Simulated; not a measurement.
Consider the redistribution: `C[N](C)[Ga]([Cl])[Cl]` + `[CH3][In]([OH])[Cl]` → `[CH3][Ga]([Cl])[Cl]` + `C[N](C)[In]([OH])[Cl]`.

Calculated with an electronic-structure code (gas phase, PBE0-D4/def2-TZVP geometries, no zero-point term in ΔE). CBS: MP2 limit from def2 TZ/QZ plus the TZ coupled-cluster correction, frozen cores. Functionals use def2-TZVPP. def2 core potentials past Kr. For Ga, In outer-core shells are correlated without core-valence functions, which leaves a few kJ/mol of doubt a bond. Scalar relativity is left out up to krypton. Each species was taken in one conformer, which may not be the lowest.

| level | ΔE (kJ/mol) | difference from CCSD(T)/CBS |
| --- | --- | --- |
| PBE0-D4 | 27.3 | 2.4 |
| ωB97X-V | 26.0 | 1.1 |
| ωB97M-V | 26.4 | 1.5 |
| B2PLYP | 27.6 | 2.7 |
| r2SCAN | 27.3 | 2.4 |
| PBE0 | 26.0 | 1.1 |
| CCSD/def2-TZVPP | 30.2 | 5.3 |
| MP2/def2-QZVPP | 28.4 | 3.5 |
| SCS-MP2/def2-QZVPP | 27.4 | 2.5 |
| CCSD/CBS(def2) | 24.7 | -0.2 |
| CCSD(T)/CBS | 24.9 | 0 |

Largest T1 diagnostic among the species: 0.015.

In def2-TZVPP, CCSD(T) changes the Hartree–Fock value by +4.6 kJ/mol (the triples alone add +0.2 kJ/mol) and MP2 changes it by +5.7 kJ/mol.

CCSD(T)/CBS has its own doubt, a few kJ/mol and more with outer-core shells, so smaller differences from it don't rank the levels.

Wall-clock times of runs on species here (7 to 13 atoms): PBE0-D4/def2-TZVPP single point (4 runs), 1 to 2.9 s each on 2 to 4 threads, plus one NVIDIA H100 GPU for one of the runs; PBE0-D4/def2-TZVP vibrational analysis (3 runs), 39 s to 2.5 min each on 4 threads. They ran on various AMD EPYC and Arm Neoverse processors. The hosts and some GPUs were shared with other jobs. The program was a development build.
